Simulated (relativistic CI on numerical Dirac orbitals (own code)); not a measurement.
**Energy levels of Rg66+**

Method of calculation: Dirac-Coulomb-Breit CI, orbitals from a KLI potential per configuration, QED by a radiative potential, unscaled Slater integrals (own radial code, finite nucleus).

Configuration list (outside the closed core [Ar] 3d10): 4s²4p⁶4d⁹, 4s²4p⁶4d⁸4f, 4s²4p⁵4d¹⁰, 4s²4p⁵4d⁹4f, 4s4p⁶4d¹⁰, 4s4p⁶4d⁹4f, 4s²4p⁶4d⁸5s, 4s²4p⁶4d⁷4f5s, 4s²4p⁶4d⁸5p, 4s²4p⁶4d⁸5d, 4s²4p⁵4d⁹5s, 4s²4p⁶4d⁷5s², 4s²4p⁶4d⁶4f5s², 4s²4p⁵4d⁷4f5s², 4s4p⁶4d⁷4f5s². Double excitations out of closed p, d and f shells are left out; levels of such configurations are missing from the list, as are those of other unlisted configurations, and high levels can miss mixing partners.

The lowest level is 4s²4p⁶4d⁹ ²D5/2, with 100 % of that term; Hund's rules for 4s²4p⁶4d⁹ give ²D with J = 5/2, in agreement.

| No. | Configuration | Term | J | E (10³ cm⁻¹) | % | Landé g | Lifetime (s) |
| --- | --- | --- | --- | --- | --- | --- | --- |
| 1 | 4s²4p⁶4d⁹ | ²D | 5/2 | 0.0 | 100 | 1.188 |  |
| 2 | 4s²4p⁶4d⁹ | ²D | 3/2 | 1168.2 | 100 | 0.786 | 3.94e-08 |
| 3 | 4s²4p⁶4d⁸4f | ²F° | 5/2 | 2988.0 | 29 | 1.132 | 3.97e-10 |
| 4 | 4s²4p⁶4d⁸4f | ⁴P° | 3/2 | 3012.1 | 35 | 1.478 | 3.80e-11 |
| 5 | 4s²4p⁶4d⁸4f | ⁴F° | 7/2 | 3022.6 | 37 | 1.125 | 1.14e-10 |
| 6 | 4s²4p⁶4d⁸4f | ²I° | 13/2 | 3043.7 | 46 | 1.059 |  |
| 7 | 4s²4p⁶4d⁸4f | ⁴G° | 9/2 | 3062.7 | 32 | 1.083 | 4.84e-04 |
| 8 | 4s²4p⁶4d⁸4f | ²F° | 5/2 | 3071.7 | 38 | 1.075 | 5.50e-10 |
| 9 | 4s²4p⁶4d⁸4f | ⁴H° | 11/2 | 3082.0 | 35 | 1.082 | 2.03e-03 |
| 10 | 4s²4p⁶4d⁸4f | ²G° | 7/2 | 3115.2 | 34 | 1.055 | 5.39e-07 |
| 11 | 4s²4p⁶4d⁸4f | ²D° | 3/2 | 3124.8 | 47 | 0.901 | 9.09e-10 |
| 12 | 4s²4p⁶4d⁸4f | ²H° | 9/2 | 3150.4 | 37 | 1.023 | 3.33e-04 |
| 13 | 4s²4p⁶4d⁸4f | ²P° | 1/2 | 3158.5 | 50 | 0.401 | 2.32e-07 |
| 14 | 4s²4p⁶4d⁸4f | ²F° | 5/2 | 3260.2 | 55 | 0.875 | 5.38e-09 |
| 15 | 4s²4p⁶4d⁸4f | ⁴I° | 15/2 | 3378.8 | 82 | 1.164 | 2.22e-06 |
| 16 | 4s²4p⁶4d⁸4f | ²P° | 1/2 | 3387.1 | 46 | 1.298 | 2.49e-09 |
| 17 | 4s²4p⁶4d⁸4f | ²G° | 9/2 | 3392.9 | 53 | 1.156 | 9.11e-07 |
| 18 | 4s²4p⁶4d⁸4f | ⁴H° | 13/2 | 3413.8 | 67 | 1.167 | 2.09e-06 |
| 19 | 4s²4p⁶4d⁸4f | ²F° | 7/2 | 3443.1 | 50 | 1.150 | 1.69e-09 |
| 20 | 4s²4p⁶4d⁸4f | ²H° | 11/2 | 3446.1 | 47 | 1.155 | 1.62e-06 |
| 21 | 4s²4p⁶4d⁸4f | ²P° | 3/2 | 3480.8 | 38 | 1.192 | 4.79e-12 |
| 22 | 4s²4p⁶4d⁸4f | ²G° | 9/2 | 3504.1 | 47 | 1.154 | 1.42e-06 |
| 23 | 4s²4p⁶4d⁸4f | ²D° | 5/2 | 3533.6 | 49 | 1.129 | 4.78e-10 |
| 24 | 4s²4p⁶4d⁸4f | ⁴G° | 11/2 | 3537.2 | 50 | 1.157 | 1.34e-06 |
| 25 | 4s²4p⁶4d⁸4f | ²D° | 3/2 | 3570.8 | 38 | 1.157 | 4.63e-12 |
| 26 | 4s²4p⁶4d⁸4f | ²F° | 7/2 | 3639.0 | 53 | 1.140 | 1.95e-10 |
| 27 | 4s²4p⁶4d⁸4f | ²F° | 5/2 | 3661.4 | 26 | 1.140 | 5.57e-13 |
| 28 | 4s²4p⁶4d⁸4f | ²F° | 7/2 | 3664.5 | 30 | 1.102 | 5.54e-13 |
| 29 | 4s²4p⁵4d¹⁰ | ²P° | 3/2 | 3916.4 | 67 | 1.341 | 1.06e-12 |
| 30 | 4s²4p⁶4d⁸4f | ⁴F° | 3/2 | 4125.4 | 74 | 0.563 | 1.45e-10 |

Energies count from the lowest computed level; ° marks odd parity; lifetimes are radiative, by E1, M1, E2, M2, E3 decay to levels of this space only; some are left blank where a channel outside the calculation adds to the decay or the decay crosses a small, uncertain gap.

The mean weight of the leading LS term, summed over parents, in these 30 levels is 50 %, and that of the leading jj configuration (from the same eigenvectors) 97 %, so jj coupling describes them better and the LS labels are nominal.

At this charge energies of transitions that change n are usually good to better than 1 %, and those within a shell (Δn = 0) to a few per cent.

LS names give the leading component of a level, which can be under half, so a name can repeat, a term be missing and a line seem to break the LS rules.

Run time: the run behind this took 1.4 s of wall time on one thread of Intel Xeon 6975P-C (Granite Rapids). The host was shared with other jobs, which can slow a run.
